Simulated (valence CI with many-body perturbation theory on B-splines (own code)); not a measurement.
Fl CX: calculated level list

Computed by valence CI with perturbative core correlation (CI+MBPT): three valence electrons over a frozen Dirac-Fock core [He], a basis of 9 s, 9 p, 8 d, 6 f, 3 g, 1 h functions for each j, with the one-electron correlation potential Σ1 (screened to all orders), the two-electron term Σ2, the three-electron term Σ3, Breit, model QED; selected single and double excitations, second order for the rest, scaled by the run's own slope (own B-spline code, finite nucleus).

The last digits are not significant, and no measured levels were compared; by estimate large intervals hold to a few tenths of a per cent, small ones and those within an open d or f shell to about a per cent. The start configuration was taken from a lighter ion of the sequence.

Levels 1 to 42 of 42, with energies above the lowest level, (2s^2 2p1/2) J=1/2. "Leading %" is the weight of the configuration and term that name the level; weights of strongly mixed levels are sums over their largest components and can fall short, so below about 35 % the name and the second component can differ from the true leading terms, or belong to a minority configuration. In the jj column 3d3/2^4 stands for four electrons in 3d with j = 3/2. Lifetimes count E1, E2, E3, M1 and M2 decay at the calculated energies, and are blank where another channel may lead or the interval is too uncertain; long ones can be off by a factor of two.

```tsv
No.	Configuration	Term	J	E (× 10³ cm⁻¹)	Leading %	g	Second component	Lifetime	Leading jj
1	2s2 2p	2P°	1/2	0.00	100	0.516			2s^2 2p1/2 (100 %)
2	2s 2p2	4P	1/2	3907.6	45	1.872	33 % 2s 2p2 2S	26.5 ps	2s 2p1/2^2 (100 %)
3	2s2 2p	2P°	3/2	102190	98	1.242		43.5 fs	2s^2 2p3/2 (98 %)
4	2s 2p2	4P	3/2	104470	89	1.557	7 % 2s 2p2 2D	51.3 fs	2s 2p1/2 2p3/2 (100 %)
5	2s 2p2	2D	5/2	104720	66	1.223	34 % 2s 2p2 4P	2.00 ps	2s 2p1/2 2p3/2 (100 %)
6	2s 2p2	2D	3/2	106010	60	0.914	40 % 2s 2p2 2P	643 as	2s 2p1/2 2p3/2 (100 %)
7	2s 2p2	2P	1/2	106070	67	1.274	33 % 2s 2p2 4P	622 as	2s 2p1/2 2p3/2 (100 %)
8	2p3	2P°	3/2	109930	50	1.245	27 % 2p3 2D°	865 as	2p1/2^2 2p3/2 (98 %)
9	2s 2p2	4P	5/2	206990	66	1.363	34 % 2s 2p2 2D	2.55 fs	2s 2p3/2^2 (100 %)
10	2s 2p2	2S	1/2	208710	67	1.849	22 % 2s 2p2 4P	810 as	2s 2p3/2^2 (100 %)
11	2s 2p2	2P	3/2	208740	56	1.120	33 % 2s 2p2 2D	416 as	2s 2p3/2^2 (100 %)
12	2p3	4S°	3/2	211220	56	1.388	44 % 2p3 2D°	422 as	2p1/2 2p3/2^2 (100 %)
13	2p3	2D°	5/2	211290	100	1.097		430 as	2p1/2 2p3/2^2 (100 %)
14	2p3	2P°	1/2	212290	100	0.515		413 as	2p1/2 2p3/2^2 (100 %)
15	2s2 3s	2S	1/2	264380	97	1.940		341 as	2s^2 3s (97 %)
16	2s2 3p	2P°	1/2	265500	93	0.622		4.65 fs	2s^2 3p1/2 (93 %)
17	2s 2p 3s	4P°	1/2	266510	87	2.330	11 % 2s 2p 3s 2P°	366 as	2s 2p1/2 3s (98 %)
18	2s 2p 3s	4P°	3/2	266730	56	1.440	44 % 2s 2p 3s 2P°	338 as	2s 2p1/2 3s (100 %)
19	2s 2p 3p	4D	1/2	267360	73	0.176	22 % 2s 2p 3p 2P	611 as	2s 2p1/2 3p1/2 (100 %)
20	2s 2p 3s	2P°	1/2	267460	96	0.532		393 as	2s 2p1/2 3s (97 %)
21	2s 2p 3p	4D	3/2	267550	38	0.994	36 % 2s 2p 3p 2D	227 as	2s 2p1/2 3p1/2 (100 %)
22	2s 2p 3p	4P	1/2	268650	43	1.815	32 % 2s 2p 3p 2S	349 as	2s 2p1/2 3p1/2 (98 %)
23	2p2 3s	4P	1/2	271120	43	1.943	32 % 2p2 3s 2S	401 as	2p1/2^2 3s (97 %)
24	2p2 3p	2P°	1/2	271820	48	0.605	36 % 2p2 3p 4D°	152 as	2p1/2^2 3p1/2 (97 %)
25	2s2 3p	2P°	3/2	295720	98	1.293		3.35 fs	2s^2 3p3/2 (98 %)
26	2s2 3d	2D	3/2	296440	97	0.760		80.3 as	2s^2 3d3/2 (97 %)
27	2s 2p 3p	4P	3/2	297820	34	1.396	25 % 2s 2p 3p 4D	1.82 fs	2s 2p1/2 3p3/2 (100 %)
28	2s 2p 3p	2D	5/2	298060	44	1.252	40 % 2s 2p 3p 4D	4.13 fs	2s 2p1/2 3p3/2 (100 %)
29	2s 2p 3p	2D	3/2	298180	44	1.161	26 % 2s 2p 3p 2P	923 as	2s 2p1/2 3p3/2 (99 %)
30	2s 2p 3p	2P	1/2	298230	44	1.362	22 % 2s 2p 3p 2S	487 as	2s 2p1/2 3p3/2 (100 %)
31	2s 2p 3d	4F°	3/2	298440	64	0.590	15 % 2s 2p 3d 2D°	264 as	2s 2p1/2 3d3/2 (100 %)
32	2s 2p 3d	2F°	5/2	298690	40	0.933	34 % 2s 2p 3d 4F°	520 as	2s 2p1/2 3d3/2 (100 %)
33	2s 2p 3d	2P°	3/2	298850	29	1.046	27 % 2s 2p 3d 2D°	72.6 as	2s 2p1/2 3d3/2 (100 %)
34	2s 2p 3d	4D°	1/2	298910	51	0.471	44 % 2s 2p 3d 2P°	65.8 as	2s 2p1/2 3d3/2 (100 %)
35	2p2 3p	2P°	3/2	302200	37	1.292	18 % 2p2 3p 4D°	808 as	2p1/2^2 3p3/2 (97 %)
36	2s2 3d	2D	5/2	302510	98	1.163		106 as	2s^2 3d5/2 (98 %)
37	2p2 3d	2D	3/2	302760	44	0.759	31 % 2p2 3d 4F	463 as	2p1/2^2 3d3/2 (98 %)
38	2s 2p 3d	4P°	5/2	304510	33	1.282	31 % 2s 2p 3d 4D°	106 as	2s 2p1/2 3d5/2 (100 %)
39	2s 2p 3d	2F°	7/2	304760	44	1.171	34 % 2s 2p 3d 4F°	107 as	2s 2p1/2 3d5/2 (100 %)
40	2s 2p 3d	2F°	5/2	304900	44	1.044	28 % 2s 2p 3d 2D°	105 as	2s 2p1/2 3d5/2 (100 %)
41	2s 2p 3d	2P°	3/2	304970	40	1.150	29 % 2s 2p 3d 2D°	104 as	2s 2p1/2 3d5/2 (100 %)
42	2p2 3d	2D	5/2	308850	38	1.163	17 % 2p2 3d 4D	105 as	2p1/2^2 3d5/2 (98 %)
```

The ionisation energy to 2s2 1S_0 of the next ion comes out as 56170 eV. All 42 levels together are meant to be complete up to 310380 × 10³ cm⁻¹.

Timing: the calculation behind this took 10 s on one thread of Arm Neoverse V1. The host was shared with other jobs.
